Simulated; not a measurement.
A set of 12 reactions (substitution), with CCSD(T)/CBS values in kJ/mol:

| reaction | ΔE |
| --- | --- |
| `[CH3][Sn]([SH])([Cl])[Cl]` + `[Cl][SnH2][SeH]` → `C[Se][SnH2][Cl]` + `[SH][SnH]([Cl])[Cl]` | 55.6 |
| `[SiH3]/C=C/Br` + HCl → `[SiH3]/C=C/Cl` + HBr | 5.6 |
| `OCC1=CB1` + `NBCl` → `OCNBCl` + `B1C=C1` | 33.7 |
| `[CH3][Zn][CH2]O` + `[CH3][SbH][SH]` → `C[S][SbH][CH3]` + `O[CH2][ZnH]` | 44.0 |
| `CCO[SiH3]` + `COB(O)F` → `COB(F)OC` + `CO[SiH3]` | 69.1 |
| `CC(O)(F)F` + `C=N` → `C=NC(C)(F)F` + H₂O | -0.8 |
| `C=C=C(F)CC` + `N[SiH3]` → `C=C=C(F)N[SiH3]` + `CC` | 18.8 |
| `F[SiH](F)[CH2][GeH3]` + NH₃ → `N[CH2][GeH3]` + `F[SiH2]F` | 114.8 |
| `[OH][In]([F])[CH2]F` + `O[SiH2][SiH3]` → `FCO[SiH2][SiH3]` + `[OH][InH][F]` | 12.5 |
| `Cl[SiH2]CI` + `O[SiH3]` → `[SiH3]OC[SiH2]Cl` + HI | 68.2 |
| `[CH3][SnH]1[BH][NH]1` + `F[Si](S)(Cl)Cl` → `CS[Si](F)(Cl)Cl` + `[BH]1[NH][SnH2]1` | 38.8 |
| `CBC(C)C` + `C=C(O)[SiH3]` → `C=C([SiH3])OC` + `BC(C)C` | 83.4 |

Program: an electronic-structure code. Geometries: PBE0-D4/def2-TZVP. ΔE: electronic, gas phase. CCSD(T)/CBS is the MP2 limit (def2-TZVPP, def2-QZVPP) plus CCSD(T) − MP2 in def2-TZVPP, frozen cores. This one scheme is used for every species. Double bonds are as drawn, so ΔE can hold a change between cis and trans. Functionals use def2-TZVPP. B3LYP here is the variant with VWN-RPA as its local correlation; programs differ in this. Elements past krypton have def2 core potentials. For Br, Ge, I, In, Sb, Se, Sn outer-core shells are correlated without core-valence functions, which leaves a few kJ/mol of doubt a bond. Scalar relativity is left out up to krypton. Each species was taken in one conformer, which may not be the lowest.

Task: Give the mean, mean absolute and largest difference (level minus CCSD(T)/CBS, kJ/mol) for: PBE-D4, r2SCAN-D4, PBE0-D4, B3LYP-D4, ωB97X-V, ωB97M-V, B2PLYP, PBE, PBE0, HF/def2-TZVPP, HF/def2-QZVPP, MP2/def2-QZVPP, SCS-MP2/def2-QZVPP, CCSD/CBS(def2). (Estimate.)

Result: Computed: 
```tsv
level	mean	mean absolute	largest
PBE-D4	-3.2	5.4	-11.3
r2SCAN-D4	-2.1	4.8	-10.5
PBE0-D4	-2.9	5.1	-10.1
B3LYP-D4	-5.2	6.5	-14.7
ωB97X-V	-5.0	6.5	-15.8
ωB97M-V	-2.7	4.3	-11.8
B2PLYP	-2.5	4.2	-10.7
PBE	-2.4	5.9	-11.5
PBE0	-2.2	5.1	-11.0
HF/def2-TZVPP	-7.5	10.6	-23.1
HF/def2-QZVPP	-7.6	10.5	-22.9
MP2/def2-QZVPP	2.2	3.0	8.4
SCS-MP2/def2-QZVPP	-0.8	1.4	-4.6
CCSD/CBS(def2)	-0.2	0.9	-2.9
```

The largest T1 diagnostic in the set is 0.017, for `[OH][InH][F]` (customary mark 0.02).

CCSD(T)/CBS is a level of theory with its own doubt, and the functionals carry their triple-zeta basis error, so these figures describe this set and don't rank the functionals.

Wall-clock times of runs on species here (2 to 16 atoms): PBE-D4/def2-TZVPP single point (48 runs), 0.25 to 9 s each on 2 to 4 threads; B3LYP-D4/def2-TZVPP single point (48 runs), 0.25 to 17 s each on 2 to 4 threads; wB97X-V/def2-TZVPP single point (48 runs), 0.5 to 28 s each on 2 to 4 threads; CCSD(T)/def2-QZVPP single point (13 runs), 0.95 s to 4.8 min each on 2 to 4 threads, plus one NVIDIA H100 GPU for 3 of the runs; PBE0-D4/def2-TZVP relaxation (48 runs), 0.65 s to 2.7 min each on 2 to 4 threads, plus one NVIDIA H100 GPU for 3 of the runs; PBE0-D4/def2-TZVP vibrational analysis (33 runs), 0.8 s to 5.3 min each on 2 to 4 threads, plus one NVIDIA H100 GPU for 2 of the runs. They ran on various AMD EPYC, Arm Neoverse and Intel Xeon processors (where recorded). Some hosts and some GPUs were shared, and the program was a development build.
